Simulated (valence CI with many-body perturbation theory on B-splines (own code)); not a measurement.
## Cm²⁴⁺: magnetic and hyperfine properties of the levels

Computed by valence CI with perturbative core correlation (CI+MBPT): four valence electrons over a frozen Dirac-Fock core [Xe] 4f14, radial functions for each j: 7 s, 7 p, 8 d, 6 f, 4 g, 1 h, with the one-electron correlation potential Σ1, the two-electron term Σ2, the three-electron term Σ3, Breit, model QED; selected CI, second order for the rest, scaled by the run's own slope (own B-spline code, finite nucleus).

No measured levels were compared; by estimate terms of the open shell hold to 2 to 4 % of their energy, and close levels can change places. Excitations out of the core, of the other parity, are not computed and may begin above about 87.6 eV (a cautious bound); beyond it only levels of the ground parity were kept, without lifetimes.

A/g_I is the dipole constant over the nuclear g factor μ/I (μ in nuclear magnetons, uniformly magnetised nucleus), B/Q the quadrupole constant per barn. Both hold the static response of the core; the bare values leave it out. Large factors of s and p1/2 electrons are usually good to 5 to 10 %; those of open d and f shells near neutrality can be off by tens of per cent, and small factors of p3/2, d and f electrons come from cancelling terms and can be off by a factor of two or in sign, in half-filled shells by more. B is blank for J = 1/2, where it vanishes, and for nearly pure S terms. Energies count from the lowest level. Levels with J = 0 are left out.

Levels are named by their leading jj configuration (3d3/2^4 stands for four electrons in 3d with j = 3/2), which in mixed levels can hold well under half, so a name can repeat and another be missing. Letters in brackets count levels of one name in rising energy.

| Level | E (cm⁻¹) | g | A/g_I (MHz) | A/g_I bare | B/Q (MHz/b) | B/Q bare |
| --- | --- | --- | --- | --- | --- | --- |
| (5d3/2^3 5d5/2) J=1 | 95344 | 1.499 | -3960 | -1430 | 3020 | 2660 |
| (5d3/2^3 5d5/2) J=4 | 120570 | 1.073 | 8470 | 9180 | -329 | -733 |
| (5d3/2^3 5d5/2) J=2 | 122810 | 1.225 | 4420 | 5870 | 9770 | 8850 |
| (5d3/2^3 5d5/2) J=3 | 129490 | 1.134 | 7090 | 8150 | 7450 | 6590 |
| (5d3/2^2 5d5/2^2) J=2 [a] | 210220 | 1.266 | 1090 | 2310 | 6280 | 5760 |
| (5d3/2^2 5d5/2^2) J=4 [a] | 215380 | 1.153 | 6180 | 7250 | -4930 | -4750 |
| (5d3/2^2 5d5/2^2) J=3 [a] | 217320 | 1.175 | 4820 | 5850 | 1490 | 1320 |
| (5d3/2^2 5d5/2^2) J=5 | 227130 | 1.086 | 7610 | 8290 | 8330 | 7420 |
| (5d3/2^2 5d5/2^2) J=1 | 233480 | 1.090 | 8850 | 9800 | 1360 | 1160 |
| (5d3/2^2 5d5/2^2) J=6 | 234530 | 1.077 | 8160 | 8860 | 10400 | 9250 |
| (5d3/2^2 5d5/2^2) J=3 [b] | 241040 | 1.078 | 8710 | 9520 | 2270 | 2050 |
| (5d3/2^2 5d5/2^2) J=4 [b] | 243100 | 1.035 | 9070 | 9540 | -2340 | -1980 |
| (5d3/2^2 5d5/2^2) J=2 [b] | 244750 | 1.083 | 7920 | 8630 | 4470 | 4030 |
| (5d3/2^2 5d5/2^2) J=2 [c] | 268620 | 0.987 | 11200 | 11600 | -1870 | -1790 |
| (5d3/2^2 5d5/2^2) J=4 [c] | 276740 | 1.194 | 5070 | 6330 | 16700 | 15100 |
| (5d3/2^2 5d5/2^2) J=2 [d] | 298680 | 1.131 | 7300 | 8360 | -5250 | -4630 |
| (5d3/2 5d5/2^3) J=4 [a] | 330090 | 1.164 | 5000 | 5940 | -9870 | -9060 |
| (5d3/2 5d5/2^3) J=3 [a] | 331590 | 1.198 | 3430 | 4430 | 1780 | 1790 |
| (5d3/2 5d5/2^3) J=1 [a] | 340880 | 0.986 | 8380 | 8220 | 3630 | 3150 |
| (5d3/2 5d5/2^3) J=5 | 344360 | 1.143 | 6170 | 7140 | -6430 | -5900 |
| (5d3/2 5d5/2^3) J=6 | 347020 | 1.085 | 7520 | 8180 | 13100 | 12100 |
| (5d3/2 5d5/2^3) J=2 [a] | 358300 | 1.065 | 8650 | 9320 | 7630 | 6690 |
| (5d3/2 5d5/2^3) J=3 [b] | 362570 | 1.091 | 7470 | 8180 | 2990 | 2990 |
| (5d3/2 5d5/2^3) J=1 [b] | 387720 | 1.418 | -933 | 1410 | -6440 | -5730 |
| (5d3/2 5d5/2^3) J=3 [c] | 388610 | 1.062 | 8380 | 8970 | 13000 | 11600 |
| (5d3/2 5d5/2^3) J=4 [b] | 391970 | 1.052 | 8560 | 9080 | 12800 | 11800 |
| (5d3/2 5d5/2^3) J=2 [b] | 397450 | 1.123 | 6910 | 7810 | -17000 | -15300 |
| (5d5/2^4) J=4 | 462470 | 1.166 | 4900 | 5860 | -11100 | -9910 |
| (5d5/2^4) J=2 | 480440 | 1.104 | 5680 | 6170 | 7600 | 6770 |
| (5d3/2^3 6s) J=1 | 1242500 | 0.351 | -126000 | -119000 | -5790 | -5340 |
| (5d3/2^3 6s) J=2 | 1248800 | 1.072 | 156000 | 148000 | -11900 | -11000 |
| (5d3/2^2 5d5/2 6s) J=3 [a] | 1342000 | 1.230 | 93600 | 89100 | -5490 | -5190 |
| (5d3/2^2 5d5/2 6s) J=2 [a] | 1344200 | 1.089 | -27700 | -25000 | 70.2 | -68.5 |
| (5d3/2^2 5d5/2 6s) J=1 [a] | 1354700 | 1.571 | 1690 | 3770 | 2700 | 2370 |
| (5d3/2^2 5d5/2 6s) J=2 [b] | 1357400 | 1.199 | 92700 | 88300 | -7690 | -7000 |

The run behind this needed 4.1 min on one thread of Intel Xeon at 2.3 GHz. The host was shared with other jobs, which can slow a run.
